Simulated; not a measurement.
Species: Am78+. Configuration: [Ne] 3s2 3p5. Method: scalar-relativistic Kohn-Sham, r2SCAN, spin-polarised, spherical densities, finite nucleus; open shells are filled with parallel spins first (spin-orbit coupling, left out, can overturn this in heavy ions); meta-GGA in the generalised Kohn-Sham scheme; Fermi nuclear charge, rms radius 5.9048 fm; computed with a radial shooting solver on a logarithmic mesh with Libxc functionals.

Normalised radial functions P(r) = r R(r), r in bohr:

```
   r/bohr * 2s down, o 2p up (the largest magnitude, 4.41, reaches the edge; | marks zero, & curves that meet)
0.0005878                             o     *
0.0007295                             o      *
0.0009054                             o      *
 0.001115                             o       *
 0.001384                             o         *
 0.001717                             |o         *
 0.002131                             |o          *
 0.002624                             |o           *
 0.003256                             | o           *
 0.004042                             | o            *
 0.004976                             |  o           *
 0.006176                             |    o         *
 0.007665                             |     o       *
 0.009437                             |       o  *
  0.01171                             |       *  o
  0.01454                             | *           o
  0.01804                         *   |                o
  0.02221                  *          |                    o
  0.02757           *                 |                       o
  0.03421     *                       |                         o
  0.04212  *                          |                         o
  0.05228  *                          |                       o
  0.06489      *                      |                   o
  0.07989             *               |              o
  0.09915                   *         |        o
   0.1231                        *    |    o
   0.1527                           * | o
    0.188                             *o
   0.2334                             &
   0.2896                             &
   0.3566                             &
   0.4426                             &
```

2s down: eigenvalue -30696 eV, 1 radial node at r = 0.0158 bohr, <r> = 0.0541 bohr, 90 % of the charge inside 0.0846 bohr. 2p up: eigenvalue -26474 eV, 0 radial nodes, <r> = 0.0507 bohr, 90 % of the charge inside 0.0829 bohr.

Timing: the run behind this took 0.17 s (wall time) on one thread (processor not recorded).
